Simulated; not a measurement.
The numbers below are computed, except where a source is named.
Q: All-electron atom: the francium ion Fr4+ in [Xe] 4f14 5d10 6s1.75 6p3.25 (fractional occupations, a model configuration). Level of theory: scalar-relativistic Kohn-Sham, AM05, spin-polarised, spherical densities, finite nucleus; open shells are filled with parallel spins first (spin-orbit coupling, left out, can overturn this in heavy ions); Fermi nuclear charge, rms radius 5.6951 fm (a radial shooting solver on a logarithmic mesh with Libxc functionals). Some entries of the table are withheld. Estimate them.

| orbital | occ. | eigenvalue (hartree) | r(max) (bohr) | <1/r> (bohr^-1) |
|---|---|---|---|---|
| 1s up | 1 | -3721.916 | 0.008961 | 111.3 |
| 1s down | 1 | -3721.912 | 0.008961 | 111.3 |
| 2s up | 1 | -682.2679 | 0.05257 | 26.19 |
| 2s down | 1 | -682.2658 | 0.05257 | 26.19 |
| 2p up | 3 | -577.4314 | 0.04427 | 22.50 |
| 2p down | 3 | -577.4284 | 0.04428 | 22.50 |
| 3s up | 1 | -169.4373 | 0.1484 | 9.690 |
| 3s down | 1 | -169.4348 | 0.1484 | 9.690 |
| 3p up | 3 | -139.8772 | 0.1498 | 8.635 |
| 3p down | 3 | -139.8744 | 0.1498 | 8.635 |
| 3d up | 5 | -111.9089 | 0.1221 | 8.063 |
| 3d down | 5 | -111.9064 | 0.1221 | 8.063 |
| 4s up | 1 | -42.11166 | 0.3318 | 4.207 |
| 4s down | 1 | -42.10781 | 0.3318 | 4.207 |
| 4p up | 3 | -32.42934 | 0.3521 | 3.746 |
| 4p down | 3 | -32.42514 | 0.3521 | 3.746 |
| 4d up | 5 | -21.91722 | 0.3562 | 3.380 |
| 4d down | 5 | -21.91254 | 0.3562 | 3.380 |
| 4f up | 7 | -10.49773 | 0.3138 | 3.020 |
| 4f down | 7 | -10.49272 | 0.3138 | 3.020 |
| 5s up | 1 | -9.64983 | 0.7034 | 1.845 |
| 5s down | 1 | -9.64001 | 0.7036 | 1.844 |
| 5p up | 3 | -6.77779 | 0.7819 | 1.592 |
| 5p down | 3 | -6.76728 | 0.7821 | 1.593 |
| 5d up | 5 | -3.61419 | 0.9062 | 1.278 |
| 5d down | 5 | -3.59280 | 0.9052 | 1.286 |
| 6s up | 1 | (1) | 1.553 | 0.7733 |
| 6s down | 0.75 | (2) | 1.535 | 0.7834 |
| 6p up | 3 | -1.79065 | 1.834 | 0.6414 |
| 6p down | 0.25 | -1.68650 | 1.822 | 0.6403 |

A: 
(1) 6s up eigenvalue (hartree): -2.47419
(2) 6s down eigenvalue (hartree): -2.38138

The calculation behind this needed 0.31 s on one thread (processor not recorded).
